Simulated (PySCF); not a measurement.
## Finite-field polarisability of Rn⁺ (radon, charge +1)

[Xe] 4f14 5d10 6s2 6p5, 2P determinant. Calculation: PySCF 2.14, in aug-cc-pV5Z-PP with ECP60MDF; scalar relativity through the core potential. Frozen: 5s2 5p6 5d10. Energy changes in a uniform field (μhartree):

```json
{"axis": "x", "F (au)": "0.0031", "HF": "-98.403", "MP2": "-99.996", "CCSD": "-99.867", "CCSD(T)": "-100.176"}
{"axis": "x", "F (au)": "0.0062", "HF": "-393.680", "MP2": "-400.057", "CCSD": "-399.541", "CCSD(T)": "-400.779"}
{"axis": "y", "F (au)": "0.003", "HF": "-99.868", "MP2": "-101.421", "CCSD": "-101.127", "CCSD(T)": "-101.488"}
{"axis": "y", "F (au)": "0.006", "HF": "-399.572", "MP2": "-405.788", "CCSD": "-404.610", "CCSD(T)": "-406.055"}
```

By symmetry the remaining axis equals y.

(1) Derive α along x at CCSD(T) from the two fields.

(2) And the mean polarisability at each level?

Spin-orbit coupling, absent here, splits the open shell strongly.

Results:

(1) With ΔE = −αF²/2 − γF⁴/24, α = −(16 ΔE(F) − ΔE(2F))/(6F²) = 20.85 bohr³.

(2) The components xx, yy, zz at CCSD(T) are 20.85, 22.55, 22.55, the third axis being equal by symmetry to one of the two computed. Means: HF 21.62, MP2 21.96, CCSD 21.91, CCSD(T) 21.98 bohr³.

Run time: the PySCF run behind this needed 4 min (wall time) on 2 threads of Intel Xeon 6975P-C. The host was shared with other jobs. Work shared with other runs, such as the integrals, isn't counted.
